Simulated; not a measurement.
# A relaxation, step by step

CH$_{4}$BClFN, singlet, SPW92/def2-SVP. Settings:

```yaml
hamiltonian: {xc: lda}
relax: {f_tol: 0.03, max_steps: 60, escape_saddle: false}
```

Start, the saddle point found with PBE0-D4 in triple zeta (not stationary at another level):

```tsv
atom	x (Å)	y (Å)	z (Å)
B1	-0.9156	0.6599	-0.5503
F2	-0.4285	0.3423	-2.3406
N3	0.0739	-0.0510	-0.1265
C4	0.7103	-0.5224	1.0579
H5	0.1799	-0.1015	-1.6415
Cl6	-2.3038	1.6476	-0.5343
H7	1.7455	-0.1722	1.1015
H8	0.2002	-0.1871	1.9653
H9	0.7380	-1.6156	1.0683
```

```tsv
step	energy less the last (meV)	largest force component (eV/Å)
1	3229.0	0.980
2	3182.1	0.790
3	3013.4	1.346
4	2507.3	3.379
5	1588.6	2.622
6	946.0	2.323
7	458.9	0.875
8	271.9	0.513
9	145.6	0.711
10	113.8	0.524
11	91.3	0.433
12	64.2	0.337
13	34.4	0.149
14	2.5	0.179
15	0.5	0.074
16	0.0	0.018
```

Step 9, positions (Å) and forces (eV/Å):

```tsv
atom	x	y	z	Fx	Fy	Fz
B1	-0.853	0.623	-0.941	-0.285	0.182	-0.682
F2	-0.858	0.649	-2.294	-0.262	0.186	0.711
N3	0.184	-0.122	-0.392	0.199	-0.139	0.286
C4	0.629	-0.463	0.933	-0.204	0.158	-0.172
H5	0.766	-0.518	-1.146	-0.027	0.012	0.173
Cl6	-2.144	1.517	-0.091	0.682	-0.471	-0.145
H7	1.667	-0.101	1.119	-0.043	0.004	0.031
H8	-0.023	-0.017	1.719	-0.039	0.031	-0.229
H9	0.631	-1.567	1.091	-0.021	0.037	0.027
```

Step 12, positions (Å) and forces (eV/Å):

```
atom       x       y       z      Fx      Fy      Fz
  B1  -0.821   0.600  -0.969  -0.145   0.105  -0.284
  F2  -0.865   0.658  -2.304  -0.109   0.074   0.206
  N3   0.213  -0.142  -0.413   0.123  -0.089   0.098
  C4   0.599  -0.443   0.933  -0.054   0.043  -0.042
  H5   0.821  -0.557  -1.132  -0.013   0.008   0.068
 Cl6  -2.077   1.468  -0.073   0.337  -0.238   0.044
  H7   1.626  -0.074   1.160  -0.020   0.003   0.017
  H8  -0.087   0.028   1.666  -0.109   0.079  -0.124
  H9   0.591  -1.539   1.131  -0.010   0.016   0.016
```

Step 14, positions (Å) and forces (eV/Å):

| atom | x | y | z | Fx | Fy | Fz |
| --- | --- | --- | --- | --- | --- | --- |
| B1 | -0.716 | 0.533 | -1.051 | -0.054 | -0.004 | -0.177 |
| F2 | -0.770 | 0.599 | -2.379 | -0.053 | 0.052 | 0.160 |
| N3 | 0.294 | -0.196 | -0.440 | 0.089 | -0.054 | 0.077 |
| C4 | 0.508 | -0.381 | 0.964 | -0.087 | 0.072 | 0.030 |
| H5 | 0.966 | -0.653 | -1.068 | -0.026 | 0.017 | 0.045 |
| Cl6 | -1.946 | 1.369 | -0.100 | 0.018 | 0.001 | -0.068 |
| H7 | 1.496 | 0.016 | 1.296 | -0.053 | -0.008 | 0.016 |
| H8 | -0.291 | 0.168 | 1.520 | 0.179 | -0.125 | -0.094 |
| H9 | 0.459 | -1.455 | 1.260 | -0.013 | 0.051 | 0.012 |

Last step (16):

B1  (-0.721, 0.533, -1.051)
F2  (-0.784, 0.609, -2.375)
N3  (0.294, -0.197, -0.441)
C4  (0.511, -0.383, 0.961)
H5  (0.965, -0.654, -1.067)
Cl6  (-1.946, 1.373, -0.102)
H7  (1.496, 0.015, 1.295)
H8  (-0.279, 0.158, 1.521)
H9  (0.463, -1.456, 1.259)
(Å)

Hardware: 4 CPU threads of an Arm Neoverse V1, shared host. Wall time about 15 s.
